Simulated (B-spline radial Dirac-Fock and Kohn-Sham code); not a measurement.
## M5 emission of Bk³⁺

System: Bk³⁺, 1s2 2s2 2p6 3s2 3p6 3d10 4s2 4p6 4d10 4f14 5s2 5p6 5d10 5f8 6s2 6p6, inside a Watson sphere of charge -3 and radius 1.8 Å (a model of the Madelung potential; inside it an electron's potential energy is raised by 24.0 eV).

Model: one-electron (LDA, Dirac) transition rates at Dirac-Fock energies. Program: a radial atomic solver.

| line | multipole | energy (eV) | width (meV) | share (%) |
| --- | --- | --- | --- | --- |
| Mζ1 (M5-N3) | E1 | 2875.0 | 6.13 | 2.58 |
| Mα2 (M5-N6) | E1 | 3616.9 | 10.5 | 4.42 |
| Mα1 (M5-N7) | E1 | 3631.8 | 206 | 86.7 |
| M5-O3 | E1 | 3879.6 | 1.49 | 0.624 |
| M5-P3 | E1 | 4113.2 | 0.248 | 0.104 |
| M5-O6 | E1 | 4128.5 | 0.643 | 0.270 |
| M5-O7 | E1 | 4130.0 | 12.5 | 5.26 |

The listed lines hold 100.0 % of the radiative rate. The radiative width is 0.238 eV in the length form and 0.239 eV in the velocity form; the two differ because the transition energies are not eigenvalue differences of the potential that gave the orbitals.

Values without a named source are computed, but for edge energies of neutral atoms, which are taken from tables.
